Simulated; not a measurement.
# Abstraction of Br: C4H9Br + BHBr → C4H9 + BHBr2

Species: C4H9Br (1-bromobutane) `CCCCBr`, singlet; BHBr `[BH]Br`, doublet; C4H9 (1-butyl radical) `[CH2]CCC`, doublet; BHBr2 `BrBBr`, singlet. A radical takes Br: the energy is the difference in strength between the C–Br bond broken and the B–Br bond made.

Shapes, held fixed at every level: PBE0-D4/def2-TZVP. Flexible molecules stand in one conformer, not always the lowest. Programs: an electronic-structure code. The zero-point and thermal change to 298 K, harmonic and unscaled (PBE0-D4/def2-TZVP), is -5.0 kJ/mol.

| level | kind | ΔH(298 K) (kJ/mol) | less CCSD(T)/def2-SVP |
| --- | --- | --- | --- |
| MP2/def2-TZVPP | perturbation theory | -130.3 | +11.5 |
| HF/def2-SVP | Hartree–Fock | -154.7 | -12.9 |
| PBE-D4/def2-TZVPP | GGA | -132.9 | +8.9 |
| B3LYP-D4/def2-TZVPP | global hybrid | -137.1 | +4.7 |
| BHLYP-D4/def2-TZVPP | global hybrid | -142.5 | -0.7 |
| r2SCAN0-D4/def2-TZVPP | global hybrid | -142.3 | -0.5 |
| CCSD(T)/def2-SVP | coupled cluster or CI | -141.8 | 0.0 |

The highest level, CCSD(T)/def2-SVP, gives ΔH(298 K) = -141.8 kJ/mol; the levels span -154.7 to -130.3. The column of differences is taken from that level and isn't an error. No measured value is set beside it here. Open shells run unrestricted. Relativity is left out for Br. Outer-core shells of Br are correlated in most correlated rows, in sets that cover them unevenly.

Cost: 28 timed runs behind this (inputs of 3 to 14 atoms) needed 0.75 s to 2.7 min of wall time each (median 5.1 s), on 2 to 4 threads of AMD EPYC 7R13 or Arm Neoverse V1 (where recorded), plus one NVIDIA H100 GPU for 7 of the runs. Some hosts and some GPUs were shared with other jobs. The program was a development build.
